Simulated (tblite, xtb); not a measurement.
C₈H₁₄Pt (SMILES [CH3][Pt+]([CH3])[CH3].c1cc[cH-]c1), singlet, geometry from GFN2-xTB (such geometries of metal compounds can be far from the true shape). Base run: GFN1-xTB run with xtb.

Geometry (Å):
```xyz
23

Pt     0.2367     0.0797     0.0188
C     -1.3220    -1.6042     0.3835
C     -1.3072    -1.3051    -1.0061
C     -1.7732     0.0198    -1.1669
C     -2.0242     0.5600     0.1150
C     -1.7629    -0.4572     1.0730
H     -1.1574    -2.5786     0.8184
H     -1.1606    -2.0212    -1.8005
H     -1.9926     0.5012    -2.1081
H     -2.5144     1.5005     0.3165
H     -1.9938    -0.4029     2.1262
C      1.0406     1.2474     1.5179
H      0.9366     0.6938     2.4552
H      0.4435     2.1614     1.5775
H      2.0862     1.5260     1.3978
C      1.2261     1.2754    -1.3376
H      0.6555     2.2042    -1.4272
H      1.2130     0.7540    -2.2989
H      2.2574     1.5263    -1.0955
C      1.9371    -1.0848     0.1159
H      1.9409    -1.7338    -0.7639
H      1.8585    -1.7045     1.0136
H      2.8831    -0.5471     0.1516
```
All else is at xtb's defaults.
Base energy -28.78945 Eh.

Programs used: tblite, xtb; a row that names a program was run with it.

Each row names what was changed in the base input (with any setting that the change needs).

```
change                                                     ΔE vs base (kcal/mol)  HOMO-LUMO gap (eV)  dipole (D)  SCF cycles
---------------------------------------------------------  ---------------------  ------------------  ----------  ----------
base                                                                       0.000                3.67        2.40          11
program = tblite; method = gfn1; option = --grad                           0.000                   -           -           -
program = tblite; method = gfn1; option = (--guess, eeq)                   0.000                   -           -           -
alpb = cs2                                                                   [?]                 [?]         [?]          11
etemp = 3000                                                              -0.036                3.67        2.41          11
program = tblite; method = gfn1; option = (--etemp, 2000)                 -0.001                   -           -           -
etemp = 5000                                                                 [?]                 [?]         [?]          11
program = tblite; method = gfn1                                            0.000                   -           -           -
acc = 1000                                                                 0.000                3.67        2.39           7
file = coord                                                               0.000                3.67        2.40          11
```

### Question
Fill in the missing entries.

### Answer

- alpb = cs2, ΔE vs base (kcal/mol): -7.46
- alpb = cs2, HOMO-LUMO gap (eV): 3.65
- alpb = cs2, dipole (D): 2.62
- etemp = 5000, ΔE vs base (kcal/mol): -1.12
- etemp = 5000, HOMO-LUMO gap (eV): 3.69
- etemp = 5000, dipole (D): 2.49

ALPB and GBSA are two models with their own fitted parameters for each solvent, which aren't always the measured dielectric constant.
